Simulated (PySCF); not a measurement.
# Ionisation energy of Rf⁸¹⁺ by level of theory

Rf⁸¹⁺ [Ar] 3d5 (6S) → Rf⁸²⁺ [Ar] 3d4 (5D), as a difference of total energies. All numbers are calculated (PySCF 2.14, the spin-free X2C one-electron Hamiltonian (Gaussian nucleus), in an even-tempered Gaussian basis (16 s from 30 bohr⁻², ratio 2.5; 13 p from 38 bohr⁻², ratio 2.5; 7 d from 38 bohr⁻², ratio 2.5; 4 f from 140 bohr⁻², ratio 2.7; 3 g from 210 bohr⁻², ratio 2.7)). Correlated levels: outer shells: [Ne] frozen; virtual orbitals above 40 to 60 times the deepest correlated orbital energy dropped. The calculations carry no spin-orbit coupling.

```tsv
method	ionisation energy (eV)
UHF	11371.5
LDA	11363.2
PBE	11362.9
PBE0	11365.6
r2SCAN	11367.0
BP86	11363.2
r2SCAN0	11368.6
MP2 (outer shells)	11371.9
SCS-MP2 (outer shells)	11371.3
```

Spin-orbit coupling is strong in these open shells (close to jj coupling). The scalar numbers leave it out and a first-order estimate fails, so it can dominate the gap to the real levels.

Breit and QED terms and the two-electron picture change are absent.

For comparison: 11180 ± 160 eV (theoretical estimate listed by NIST; NIST Atomic Spectra Database, ionization energies).
